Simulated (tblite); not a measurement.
`C=C[Si@@H]1C[C@H]1N(C)C`. The geometry is computed with GFN2-xTB (gas phase).

```
atom  x, y, z in Å
C1     2.6481    2.1270    0.8197
C2     1.3790    2.4980    0.9249
Si3   -0.0776    1.3314    1.0465
C4     0.2014   -0.4320    1.6503
C5     0.0249   -0.3261    0.1327
N6    -1.1725   -0.9135   -0.3953
C7    -1.0615   -2.3565   -0.4802
C8    -1.5410   -0.3354   -1.6688
H9     2.9358    1.0883    0.8029
H10    3.4565    2.8383    0.7477
H11    1.1512    3.5566    0.9396
H12   -1.3872    1.9238    1.2566
H13    1.1692   -0.7615    2.0020
H14   -0.6083   -0.9332    2.1602
H15    0.9283   -0.5473   -0.4506
H16   -0.8034   -2.7512    0.5007
H17   -2.0208   -2.7741   -0.7851
H18   -0.2918   -2.6790   -1.2006
H19   -0.7817   -0.5023   -2.4500
H20   -1.6754    0.7382   -1.5420
H21   -2.4821   -0.7725   -2.0014
```

Problem. What is the longest distance between nuclei?

Solution. H10···H17, 7.99 Å; the next longest distance is 7.47 Å.

Problem. Work out the bond lengths Si3–H12, N6–C8, C7–H18, C8–H21 in Å.

Solution. For Si3–H12 the difference vector is (-1.3096, 0.5924, 0.2101) Å, of length 1.4526 Å. Si3–H12 1.453; N6–C8 1.446; C7–H18 1.102; C8–H21 1.090 Å.

Problem. How far apart are these pairs, which share no bond: C2···H14, C4···H15, C5···H11, H9···H14?

Solution. C2···H14 4.153 Å (3 bonds apart); C4···H15 2.226 Å (2 bonds apart); C5···H11 4.122 Å (3 bonds apart); H9···H14 4.300 Å (5 bonds apart).

Problem. How far are the heavy atoms from their best plane (unweighted least squares)?

Solution. 0.539 Å rms; C1 0.93, C2 0.23, Si3 0.95, C4 0.37, C5 0.25, N6 0.16, C7 0.53, C8 0.00 Å (magnitudes).

Problem. Give the dihedral angles C5–N6–C7–H18, C8–N6–C7–H17, Si3–C4–C5–N6, C5–N6–C8–H20, C2–Si3–C5–H15.

Solution. C5–N6–C7–H18 -65° (synclinal); C8–N6–C7–H17 -60° (synclinal); Si3–C4–C5–N6 -112° (anticlinal); C5–N6–C8–H20 -58° (synclinal); C2–Si3–C5–H15 -1° (synperiplanar). Dihedral signs follow IUPAC: positive where, seen along the central bond, the front bond turns clockwise onto the rear one.

Problem. What are the angles C2–C1–H10, C1–C2–H11, C1–C2–Si3, C2–Si3–C4, Si3–C4–H13, Si3–C5–C4, C5–N6–C7, N6–C8–H20?

Solution. From the scalar product of the two bond vectors; for C2–C1–H10 it is -0.7696 Å² over 1.3264 × 1.0792 Å², cos θ = -0.5377. C2–C1–H10 122.5°; C1–C2–H11 118.4°; C1–C2–Si3 125.2°; C2–Si3–C4 119.3°; Si3–C4–H13 121.5°; Si3–C5–C4 65.7°; C5–N6–C7 111.4°; N6–C8–H20 108.8°.

Problem. Write the matrix of distances between heavy atoms (Å, lower triangle).

Solution. 
```
C1    0.000
C2    1.326  0.000
Si3   2.848  1.870  0.000
C4    3.637  3.240  1.885  0.000
C5    3.657  3.231  1.895  1.531  0.000
N6    5.032  4.460  2.884  2.511  1.434  0.000
C7    5.963  5.612  4.111  3.137  2.383  1.450  0.000
C8    5.459  4.825  3.506  3.750  2.387  1.446  2.393  0.000
```

Its GFN2-xTB frequencies are all real (lowest 50 cm⁻¹). The numbers are those of one conformer. 3 starts were optimised and ended at 0.00, 0.04 and 1.38 kcal/mol (GFN2-xTB); the lowest of these is shown.

Hardware: one thread, AMD EPYC 7R43 (x86_64) (shared host). Cost: 2.2 s wall. This is the geometry optimisation.
